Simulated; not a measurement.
Results of a calculation; reference values are marked as such.
Pb4+, configuration [Xe] 4f14 5d10 (the NIST ground configuration).

Code: a radial shooting solver on a logarithmic mesh with Libxc functionals. Model: Dirac Kohn-Sham, PBEsol, spin-unpolarised, spherical densities, finite nucleus; Fermi nuclear charge, rms radius 5.5012 fm.

Energy parts (hartree):
| part | energy |
|---|---|
| total | -20913.5169 |
| kinetic | 24315.4074 |
| electron-nucleus | -52796.5910 |
| Hartree | 7950.9893 |
| exchange-correlation | -383.3225 |

Orbitals (lengths in bohr, moments of r in powers of bohr; r(max) is where P^2 peaks; r(90%) holds 90 % of the orbital's charge):
orbital  occ.  eigenvalue (hartree)   <1/r>    r(max)  r(90%)      <r>  small-component weight
1s1/2       2             -3231.341   101.2  0.009849  0.0294  0.01606                9.77e-02
2s1/2       2             -578.7748   25.03   0.05740   0.105  0.06694                2.25e-02
2p1/2       2             -556.1827   25.00   0.04199  0.0918  0.05489                2.27e-02
2p3/2       4             -475.7708   19.96   0.04970   0.104  0.06380                1.99e-02
3s1/2       2             -140.0733   9.181    0.1615   0.256   0.1740                7.58e-03
3p1/2       2             -129.8103   9.097    0.1504   0.248   0.1645                7.54e-03
3p3/2       4             -111.8716   7.778    0.1660   0.271   0.1807                6.74e-03
3d3/2       4             -94.88545   7.679    0.1289   0.244   0.1570                6.63e-03
3d5/2       6             -91.06621   7.386    0.1331   0.251   0.1619                6.42e-03
4s1/2       2             -32.87451   3.901    0.3629   0.551   0.3843                2.61e-03
4p1/2       2             -28.42238   3.793    0.3603   0.560   0.3854                2.52e-03
4p3/2       4             -24.02738   3.335    0.3920   0.609   0.4200                2.21e-03
4d3/2       4             -16.74652   3.139    0.3832   0.633   0.4246                2.01e-03
4d5/2       6             -15.92597   3.036    0.3928   0.649   0.4357                1.93e-03
5s1/2       2              -6.79716   1.621    0.7898    1.22   0.8539                7.04e-04
4f5/2       6              -6.49748   2.696    0.3474   0.716   0.4507                1.57e-03
4f7/2       8              -6.31246   2.657    0.3519   0.726   0.4570                1.54e-03
5p1/2       2              -5.27357   1.499    0.8278    1.31   0.9113                6.18e-04
5p3/2       4              -4.44727   1.332    0.9050    1.44    1.001                5.21e-04
5d3/2       4              -2.32595   1.058     1.050    1.85    1.237                3.41e-04
5d5/2       6              -2.22548   1.021     1.081    1.91    1.276                3.21e-04
6s1/2       0              -1.76172  0.6409     1.839    2.87    2.018                1.42e-04
6p1/2       0              -1.38910  0.5604     2.067    3.27    2.288                1.11e-04
6p3/2       0              -1.26692  0.5125     2.262    3.53    2.482                9.70e-05

The highest occupied level is 5d5/2 at -60.558 eV. Summed over all electrons, <r^2> = 33.98 bohr^2, which gives a Langevin (diamagnetic) susceptibility term of -26.9 x 10^-6 cm^3/mol.

The calculation behind this took 0.15 s of wall time on one thread (processor not recorded).
